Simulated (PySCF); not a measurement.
**NMR problem set**

- shielding tensors at PBE0/pcSseg-1 (GIAO)
- geometry from GFN2-xTB
- run in PySCF
- non-relativistic Hamiltonian, no solvent model, a single conformation, fast rotation and ring inversion assumed for equivalent nuclei

References, each an isolated molecule treated in the same way: TMS for ¹H (σref 31.72), ¹³C (σref 186.93). Splittings of carbon signals by F and P are missing where no couplings were computed. Where no couplings were computed, multiplicities follow the n + 1 count of equivalent neighbours, and m marks all less simple cases (inequivalent or close neighbours, rings, F or P nearby). Shifts are as computed. Against solution values, carbons near 30 ppm lie about +3 ppm off and those near 130 ppm about +5 ppm. Of 1211 compounds with measured shifts, 218 miss one by over three times the rms of a fit or turn the order of signals round; such compounds aren't used in these exercises.

Problem. C₇H₅FO₂. ¹H NMR (400 MHz, computed): δ 6.09 (s, 1H), 5.84 (m, 1H), 4.98 (m, 2H), 2.86 (s, 1H). ¹³C{¹H} NMR (computed): δ 143.2 (CH), 138.2 (C), 130.0 (CH), 129.3 (C), 93.2 (CH), 81.6 (CH2), 79.6 (C). Give a structure.

Solution. `C#CC1=COC(CF)=CO1`. Rings plus π bonds: 5 (1 ring in the answer). 7 carbon signals for 7 carbons: no two carbons are equivalent. Carbon types of the structure: 3 × C, 3 × CH, 1 × CH2, which accounts for all hydrogens. δC 143.2, 138.2, 130.0, 129.3: alkene carbon bearing oxygen. δC 93.2: terminal alkyne carbon; sp carbons lie upfield of alkene carbons because the cylindrical π system leaves one tensor component strongly shielded. δC 81.6: allylic sp3 CH2 bonded to F; pulled downfield by the heteroatom. δC 79.6: alkyne carbon; sp carbons lie upfield of alkene carbons because the cylindrical π system leaves one tensor component strongly shielded.

This is the structure that produced the data.

Problem. C₉H₈F₂O. ¹H NMR (600 MHz, computed): δ 8.02 (d, 1H), 7.68 (m, 1H), 7.65 (m, 1H), 7.62 (m, 1H), 7.45 (m, 1H), 6.24 (m, 1H), 6.22 (m, 1H), 5.82 (m, 1H). ¹³C{¹H} NMR (computed): δ 158.1 (C), 138.4 (CH), 136.7 (C), 135.2 (CH), 132.8 (CH), 131.5 (CH), 131.4 (CH), 125.9 (CH), 123.6 (CH2). Give a structure.

Solution. `C=Cc1ccccc1OC(F)F`. Rings plus π bonds: 5 (1 ring in the answer). 9 carbon signals for 9 carbons: no two carbons are equivalent. Carbon types of the structure: 2 × C, 6 × CH, 1 × CH2, which accounts for all hydrogens. δC 138.4: alkene CH; an sp2 carbon of a C=C bond. δC 135.2, 132.8, 131.5, 131.4: aromatic CH; the aromatic region. δC 125.9: sp3 CH bonded to 2 F and O; 3 electronegative neighbours deshield it. δC 123.6: terminal =CH2 carbon; as expected for a trigonal carbon in a double bond.

The shifts were computed for this structure.

Of two timed runs behind this (PBE0/pcSseg-1 NMR shielding; inputs of 15 to 20 atoms), the shorter took 47 s of wall time and the longer 56 s, on one thread of Arm Neoverse N1 (where recorded). Some hosts were shared with other jobs, which can slow a run.
